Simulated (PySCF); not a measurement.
C4H12NSi, charge +1, singlet, at a GFN2-xTB geometry (a state made from the parent by changing its charge) (core potentials on Si).

The PySCF input:
```python
from pyscf import gto, scf, dft

mol = gto.M(
    atom='''
C    -1.850540   -1.496948    0.539624
C    -1.366552   -0.605599   -0.595255
N    -0.096049    0.065395   -0.262686
Si   -0.101975    1.584728    0.440950
C     1.075539   -0.765668   -0.546331
C     2.387721   -0.150350   -0.105307
H    -2.020823   -0.913171    1.441143
H    -1.134701   -2.282188    0.764237
H    -2.786238   -1.968205    0.253283
H    -2.128444    0.144315   -0.818270
H    -1.205618   -1.199622   -1.496558
H    -1.426099    2.165918    0.549868
H     1.109451    2.230619    0.893606
H     0.937040   -1.728986   -0.048578
H     1.099680   -0.948156   -1.625389
H     3.198662   -0.830377   -0.354111
H     2.574548    0.789625   -0.621618
H     2.405524    0.007660    0.971497
''',
    basis='lanl2dz',
    ecp={'Si': 'lanl2dz'},
    charge=1,
    spin=0,
    verbose=5,
)

mf = dft.RKS(mol)
mf.xc = 'tpss'
mf = mf.density_fit(auxbasis='def2-universal-jkfit')
mf.kernel()
```

Task: What is the computed total energy (DF-TPSS/LANL2DZ run with PySCF)?

Result: -5932.9118 eV

Task: What Mulliken (on the basis functions themselves) charges in atom order does DF-TPSS/LANL2DZ give?

Result: C1 -0.55, C2 -0.29, N3 -0.55, Si4 0.92, C5 -0.25, C6 -0.66, H7 0.20, H8 0.22, H9 0.25, H10 0.23, H11 0.26, H12 -0.02, H13 0.00, H14 0.26, H15 0.26, H16 0.27, H17 0.22, H18 0.22

Task: What HOMO-LUMO gap does DF-TPSS/LANL2DZ give?

Result: 3.67 eV

Task: Estimate the HOMO energy that DF-TPSS/LANL2DZ returns for this input.

Result: -11.76 eV

Task: Estimate the nuclear repulsion energy that DF-TPSS/LANL2DZ returns for this input.

Result: 226.9458 Eh

Task: Estimate the number of basis functions that DF-TPSS/LANL2DZ returns for this input.

Result: 77
